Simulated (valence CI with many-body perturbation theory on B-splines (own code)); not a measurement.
## E1 transitions of Mc33+

Calculated by valence CI with perturbative core correlation (CI+MBPT): four valence electrons over a frozen Dirac-Fock core [Xe] 4f14 5d10, a basis of 7 s, 7 p, 7 d, 7 f, 4 g, 2 h functions for each j, with the one-electron correlation potential Σ1, the two-electron term Σ2, the three-electron term Σ3, Breit, model QED; selected CI, second order for the rest, scaled by the run's own slope (own B-spline code, finite nucleus).

The last digits are not significant, and no measured levels were compared; by estimate large intervals hold to a few tenths of a per cent, small ones and those within an open d or f shell to about a per cent. The start configuration was taken from a lighter ion of the sequence.

Lines 151 to 200 of 561 in falling wavelength, among levels below 446670 cm⁻¹, chosen from the strongest by gf and those to the six lowest levels. Wavelengths and rates use the calculated energies. Electric multipoles are in the length gauge, E1 and E2 with the static RPA response of the core. Weak lines are less certain than strong ones. Lines between different terms over intervals too small for the method are left out, as are lines whose strength nearly cancels. Where a level lies close to another of its J and parity, the split of strength between their lines is uncertain. The highest levels of a list are the least certain.

Levels are named by their leading jj configuration (3d3/2^4 stands for four electrons in 3d with j = 3/2), which in mixed levels can hold well under half, so a name can repeat and another be missing. Letters in brackets count levels of one name in rising energy.

```
λ vac (nm)                       Upper                       Lower   A (s⁻¹)  S (a.u.)
     82.88        (5f7/2^3 6s) J=5 [a]     (5f5/2 5f7/2^3) J=5 [b]  2.19e+04  6.77e-05
     82.62  (5f5/2 5f7/2^2 6s) J=5 [a]   (5f5/2^2 5f7/2^2) J=6 [b]  2.45e+04  7.50e-05
     82.47  (5f5/2 5f7/2^2 6s) J=3 [e]     (5f5/2 5f7/2^3) J=4 [a]  1.07e+05  2.08e-04
     82.15  (5f5/2 5f7/2^2 6s) J=4 [a]   (5f5/2^2 5f7/2^2) J=4 [c]  5.57e+04  1.37e-04
     82.07            (5f7/2^3 6s) J=6     (5f5/2 5f7/2^3) J=6 [c]  4.51e+04  1.60e-04
     81.74  (5f5/2^2 5f7/2 6s) J=4 [c]     (5f5/2^3 5f7/2) J=4 [b]  2.48e+04  6.01e-05
     81.12  (5f5/2^2 5f7/2 6s) J=4 [d]     (5f5/2^3 5f7/2) J=5 [c]  1.67e+05  3.96e-04
     81.12        (5f7/2^3 6s) J=5 [a]     (5f5/2 5f7/2^3) J=4 [b]  4.64e+04  1.35e-04
     80.82      (5f5/2 5f7/2^2 6s) J=9   (5f5/2^2 5f7/2^2) J=8 [c]  2.17e+05  1.08e-03
     80.67  (5f5/2 5f7/2^2 6s) J=5 [c]   (5f5/2^2 5f7/2^2) J=5 [c]  7.26e+04  2.07e-04
     80.62  (5f5/2 5f7/2^2 6s) J=2 [d]   (5f5/2^2 5f7/2^2) J=3 [e]  5.98e+04  7.73e-05
     80.19            (5f5/2^3 6s) J=4               (5f5/2^4) J=4  2.17e+04  4.98e-05
     80.19  (5f5/2 5f7/2^2 6s) J=2 [b]   (5f5/2^2 5f7/2^2) J=3 [d]  9.40e+04  1.20e-04
     79.28            (5f7/2^3 6s) J=6     (5f5/2 5f7/2^3) J=6 [b]  4.94e+04  1.58e-04
     78.78  (5f5/2 5f7/2^2 6s) J=4 [c]   (5f5/2^2 5f7/2^2) J=5 [d]  7.26e+04  1.58e-04
     78.78  (5f5/2 5f7/2^2 6s) J=3 [a]   (5f5/2^2 5f7/2^2) J=3 [b]  4.53e+04  7.65e-05
     78.65            (5f7/2^3 6s) J=4     (5f5/2 5f7/2^3) J=5 [c]  3.03e+05  6.54e-04
     78.55  (5f5/2^2 5f7/2 6s) J=5 [a]     (5f5/2^3 5f7/2) J=4 [a]  2.14e+03  5.64e-06
     78.48  (5f5/2 5f7/2^2 6s) J=5 [b]   (5f5/2^2 5f7/2^2) J=6 [c]  7.12e+04  1.87e-04
     78.35  (5f5/2 5f7/2^2 6s) J=6 [c]   (5f5/2^2 5f7/2^2) J=5 [c]  9.70e+04  2.99e-04
     78.32  (5f5/2^2 5f7/2 6s) J=3 [c]     (5f5/2^3 5f7/2) J=4 [b]  2.49e+05  4.13e-04
     78.32  (5f5/2 5f7/2^2 6s) J=5 [c]   (5f5/2^2 5f7/2^2) J=4 [d]  2.63e+04  6.85e-05
     77.67  (5f5/2 5f7/2^2 6s) J=6 [b]   (5f5/2^2 5f7/2^2) J=6 [b]  6.58e+04  1.98e-04
     77.46            (5f7/2^3 6s) J=7     (5f5/2 5f7/2^3) J=7 [b]  5.75e+04  1.98e-04
     77.38            (5f7/2^3 6s) J=6     (5f5/2 5f7/2^3) J=5 [b]  7.98e+04  2.37e-04
     77.26        (5f7/2^3 6s) J=5 [a]   (5f5/2^2 5f7/2^2) J=4 [h]  4.11e+04  1.03e-04
     77.02  (5f5/2^2 5f7/2 6s) J=5 [d]     (5f5/2^3 5f7/2) J=4 [c]  5.09e+04  1.26e-04
     76.85  (5f5/2 5f7/2^2 6s) J=3 [b]   (5f5/2^2 5f7/2^2) J=4 [d]  6.59e+04  1.03e-04
     76.63  (5f5/2^2 5f7/2 6s) J=3 [e]   (5f5/2^2 5f7/2^2) J=4 [c]  4.82e+04  7.49e-05
     76.60  (5f5/2^2 5f7/2 6s) J=2 [a]     (5f5/2^3 5f7/2) J=3 [b]  7.15e+04  7.93e-05
     76.34  (5f5/2 5f7/2^2 6s) J=8 [a]       (5f5/2^2 5f7/2^2) J=9  1.98e+04  7.40e-05
     76.08  (5f5/2 5f7/2^2 6s) J=3 [d]   (5f5/2^2 5f7/2^2) J=4 [f]  1.14e+05  1.74e-04
     76.07  (5f5/2^2 5f7/2 6s) J=3 [a]     (5f5/2^3 5f7/2) J=3 [b]  7.08e+04  1.08e-04
     76.00  (5f5/2 5f7/2^2 6s) J=4 [c]   (5f5/2^2 5f7/2^2) J=5 [c]  2.47e+05  4.81e-04
     75.01  (5f5/2 5f7/2^2 6s) J=3 [e]   (5f5/2^2 5f7/2^2) J=4 [g]  1.95e+05  2.85e-04
     74.76  (5f5/2 5f7/2^2 6s) J=8 [b]   (5f5/2^2 5f7/2^2) J=8 [c]  2.90e+05  1.02e-03
     74.28  (5f5/2 5f7/2^2 6s) J=5 [c]   (5f5/2^2 5f7/2^2) J=6 [c]  8.05e+04  1.79e-04
     74.25            (5f7/2^3 6s) J=4     (5f5/2 5f7/2^3) J=4 [b]  3.10e+04  5.63e-05
     74.18  (5f5/2^2 5f7/2 6s) J=4 [d]     (5f5/2^3 5f7/2) J=4 [c]  1.35e+05  2.46e-04
     73.95            (5f5/2^3 6s) J=1               (5f5/2^4) J=2  5.38e+05  3.22e-04
     73.91  (5f5/2 5f7/2^2 6s) J=4 [c]   (5f5/2^2 5f7/2^2) J=4 [d]  6.38e+04  1.14e-04
     73.80  (5f5/2 5f7/2^2 6s) J=5 [b]   (5f5/2^2 5f7/2^2) J=6 [b]  9.71e+04  2.12e-04
     73.73      (5f5/2 5f7/2 6s^2) J=5  (5f5/2^2 5f7/2 6s) J=5 [c]  6.33e+04  1.38e-04
     73.55        (5f7/2^3 6s) J=5 [b]     (5f5/2 5f7/2^3) J=6 [c]  1.29e+05  2.78e-04
     73.38  (5f5/2 5f7/2^2 6s) J=5 [e]   (5f5/2^2 5f7/2^2) J=5 [e]  5.52e+04  1.18e-04
     73.32      (5f5/2 5f7/2 6s^2) J=5  (5f5/2^2 5f7/2 6s) J=6 [c]  7.97e+04  1.71e-04
     72.94  (5f5/2^2 5f7/2 6s) J=5 [c]     (5f5/2^3 5f7/2) J=4 [b]  1.30e+05  2.73e-04
     72.39            (5f5/2^3 6s) J=5               (5f5/2^4) J=4  5.16e+03  1.06e-05
     72.32  (5f5/2 5f7/2^2 6s) J=6 [c]   (5f5/2^2 5f7/2^2) J=6 [c]  4.11e+04  9.96e-05
     71.99            (5f7/2^3 6s) J=6   (5f5/2^2 5f7/2^2) J=6 [f]  5.82e+04  1.39e-04
```

The run behind this took 3 min of wall time on one thread of Intel Xeon at 2.3 GHz. The host was shared with other jobs.
